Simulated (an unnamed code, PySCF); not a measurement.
Reaction 2 R1 → P1, each structure at its B3LYP-D3(BJ)/def2-TZVP stationary point, reached from a drawn start (curvature not checked).
R1, Cl2Cu (SMILES [Cl][Cu][Cl]) (charge 0, multiplicity 2):
```xyz
3

Cu     0.000     0.000    -0.002
Cl     2.080    -0.004     0.009
Cl    -2.080     0.004    -0.007
```
P1, Cl4Cu2 (SMILES [Cl][Cu]1<-[Cl][Cu]([Cl])<-[Cl]1) (charge 0, multiplicity 3):
```csv
atom,x (Å),y (Å),z (Å)
Cu,1.5732,-0.1244,-0.0016
Cu,-1.5729,0.1221,0.0022
Cl,0.1133,1.6211,-0.0140
Cl,-0.1130,-1.6234,0.0134
Cl,3.6603,0.1217,-0.0077
Cl,-3.6608,-0.1170,0.0077
```

```
level                    reaction energy (kJ/mol)  cost
-----------------------  ------------------------  ----
HF/def2-TZVPP                               -99.0     -
PBE/def2-TZVPP                             -123.0    ×1
PBE-D4/def2-TZVPP                          -137.6    ×1
revPBE-D4/def2-TZVPP                       -133.6    ×1
PBE0-D4/def2-TZVPP                         -169.0    ×2
BHLYP-D3(BJ)/def2-TZVPP                    -169.6    ×1
BHLYP-D4/def2-TZVPP                        -168.3    ×1
M06-2X/def2-TZVPP                          -195.2     -
CAM-B3LYP-D4/def2-TZVPP                    -166.2    ×3
wB97X-V/def2-TZVPP                         -174.4    ×3
wB97M-V/def2-TZVPP                         -175.4    ×4
MP2/def2-SVP                               -193.0     -
MP2/def2-TZVPP                             -149.7    ×1
CCSD(T)/def2-SVP                           -221.6    ×2
```

P less R. No zero-point or thermal terms; open shells are unrestricted; no spin–orbit coupling. One arrangement of each flexible species, with no search for the lowest. The spin states of the d-block species are the ones drawn and need not be the lowest.

Correlated levels freeze the cores.

Codes used: unnamed code (Gaussian orbitals); PySCF for M06-2X and the D3/D4 terms. No computed number here is a measurement.

Costs are rough ratios of core time to PBE/def2-TZVPP (about 3 min over the structures, on one shared machine); a dash marks a level with no comparable run of its own.

The unnamed code is an electronic-structure program.
